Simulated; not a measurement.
All-electron atom: the palladium ion Pd45+ in 1s0.75 2s0.25 (fractional occupations, a model configuration). Calculated with a radial shooting solver on a logarithmic mesh with Libxc functionals: Dirac Kohn-Sham, PBE, spin-unpolarised, spherical densities, finite nucleus; Fermi nuclear charge, rms radius 4.5318 fm.

Unscreened Slater integrals over Kohn-Sham orbitals (eV). Large and small components are both included. Empty in this configuration: 2p1/2.

| integral | value |
|---|---|
| F0(2s1/2,2s1/2) | 195.50 |
| F0(2s1/2,1s1/2) | 276.02 |
| G0(2s1/2,1s1/2) | 30.511 |
| F0(2s1/2,2p1/2) | 211.25 |
| G1(2s1/2,2p1/2) | 112.22 |
| F0(1s1/2,1s1/2) | 816.85 |
| F0(1s1/2,2p1/2) | 321.24 |
| G1(1s1/2,2p1/2) | 63.924 |
| F0(2p1/2,2p1/2) | 237.60 |

Run time: the calculation behind this took 0.05 s of wall time on one thread (processor not recorded).
